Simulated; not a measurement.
Values are calculated unless marked as measured or tabulated.
Problem. Coulomb parameter of the 3d shell of neutral copper in the model configuration [Ar] 3d9.5 4s1.5, as a second difference U = [E(n + 0.5) + E(n - 0.5) - 2 E(n)] / (0.5)^2 with all orbitals relaxed. "Bare": the charge of the atom changes with n. "Screened": the 4s shell takes up the change at fixed total charge, which measures U(3d,3d) + U(4s,4s) - 2 U(3d,4s). Code: a radial shooting solver on a logarithmic mesh with Libxc functionals. Model: scalar-relativistic Kohn-Sham, BLYP, spin-unpolarised, spherical densities, point nucleus. Estimate both.

Solution. U(bare) = 12.553 eV, U(screened by 4s) = 3.289 eV, against the Slater integral F0(3d,3d) = 25.969 eV with frozen orbitals. The step up makes a negative ion, whose loosely bound charge lowers the bare value.

Cost: 5 timed runs behind this took 0.1 to 0.12 s of wall time each (median 0.1 s), on one thread (processor not recorded).
